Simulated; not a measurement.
All-electron atom: Gd3+ in [Kr] 4d10 4f7 5s2 5p5 6s1 (not the ground configuration). Calculated with a radial shooting solver on a logarithmic mesh with Libxc functionals: scalar-relativistic Kohn-Sham, exchange-only PBE, spin-polarised, spherical densities, finite nucleus; open shells are filled with parallel spins first (spin-orbit coupling, left out, can overturn this in heavy ions); Fermi nuclear charge, rms radius 5.1569 fm.

Unscreened Slater integrals over Kohn-Sham orbitals (eV). They are taken over the spin-up orbitals. Empty in this configuration: 5d.

F0(6s,6s): 8.0758
F0(6s,4f): 10.455
G3(6s,4f): 0.47891
F0(6s,5p): 9.8105
G1(6s,5p): 0.90209
F0(6s,5s): 9.9953
G0(6s,5s): 0.52654
F0(6s,5d): 9.2235
G2(6s,5d): 2.4708
F0(4f,4f): 30.332
F2(4f,4f): 14.354
F4(4f,4f): 8.9906
F6(4f,4f): 6.4634
F0(4f,5p): 19.556
F2(4f,5p): 6.8964
G2(4f,5p): 3.5810
G4(4f,5p): 2.7871
F0(4f,5s): 21.724
G3(4f,5s): 4.1484
F0(4f,5d): 15.002
F2(4f,5d): 4.0375
F4(4f,5d): 2.0236
G1(4f,5d): 1.9162
G3(4f,5d): 1.5778
G5(4f,5d): 1.2092
F0(5p,5p): 16.374
F2(5p,5p): 8.8616
F0(5p,5s): 17.415
G1(5p,5s): 11.708
F0(5p,5d): 13.531
F2(5p,5d): 6.6777
G1(5p,5d): 7.8849
G3(5p,5d): 4.8962
F0(5s,5s): 18.751
F0(5s,5d): 14.037
G2(5s,5d): 5.0900
F0(5d,5d): 11.885
F2(5d,5d): 6.2761
F4(5d,5d): 4.1814

Derived for the open shells (J is the average intra-shell exchange parameter used in DFT+U). 4f: F4/F2 = 0.626, F6/F2 = 0.450, J = (286 F2 + 195 F4 + 250 F6)/6435 = 1.161 eV. 5p: J = F2/5 = 1.772 eV.

Timing: the calculation behind this needed 0.26 s of wall time on one thread (processor not recorded).
